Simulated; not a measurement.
Consider the cleavage of the Si–Si bond: `B[SiH]([SiH3])Cl` + NH₃ → `B[SiH](N)Cl` + SiH₄.

Gas-phase electronic energies from the program, PBE0-D4/def2-TZVP geometries. CBS: MP2 limit from def2 TZ/QZ plus the TZ coupled-cluster correction, frozen cores. This one scheme is used for every species. Functionals use def2-TZVPP. Each species was taken in one conformer, which may not be the lowest. Close contacts that the SMILES don't draw, and that count in the energies: Cl···B 2.18 Å in `B[SiH](N)Cl`.

```tsv
level	ΔE (eV)
PBE-D4	-0.55
revPBE-D4	-0.53
PBE0-D4	-0.51
ωB97X-V	-0.53
ωB97M-V	-0.65
BLYP	-0.57
r2SCAN0	-0.57
HF/def2-SVP	-0.37
```

What does CCSD(T)/CBS give? (Estimate.)

Computed: -0.51 eV. The listed levels differ from it by -0.04, -0.02, 0.00, -0.02, -0.14, -0.06, -0.06, 0.14 eV.

What do rigid-rotor, harmonic-oscillator terms from PBE0-D4/def2-TZVP frequencies (298.15 K, 1 bar) make of the CCSD(T)/CBS value? (An estimate is asked.)

The calculation gave: ΔZPE = -0.02 eV, ΔH = -0.56 eV, ΔS = -28 J/(mol·K), ΔG = -0.48 eV.

Largest T1 diagnostic among the species: 0.012.

At CCSD(T), def2-SVP lies −0.08 eV from the extrapolated value and def2-TZVPP −0.02 eV. From BLYP to BHLYP (50 % exact exchange), in def2-TZVPP and without D4, ΔE moves by +0.05 eV. Leaving LDA and LC-ωPBE aside and taking each functional with its dispersion term where it has one, the values, not all of them listed here, spread over 0.17 eV, from ωB97M-V to BHLYP-D4. LDA lies −0.24 eV from PBE without D4.

CCSD(T)/CBS has its own doubt, a few kJ/mol and more with outer-core shells, so smaller differences from it don't rank the levels.

Wall-clock times of runs on species here (4 to 10 atoms): CCSD(T)/def2-SVP single point (4 runs), 0.15 to 3.7 s each; BHLYP-D4/def2-TZVPP single point (4 runs), 0.5 to 5 s each; B97M-V/def2-TZVPP single point (4 runs), 1.2 to 16 s each; PBE0-D4/def2-TZVP vibrational analysis (4 runs), 7.5 s to 3.1 min each. They ran on 2 threads of various AMD EPYC and Arm Neoverse processors (where recorded). Some hosts were shared, and the program was a development build.
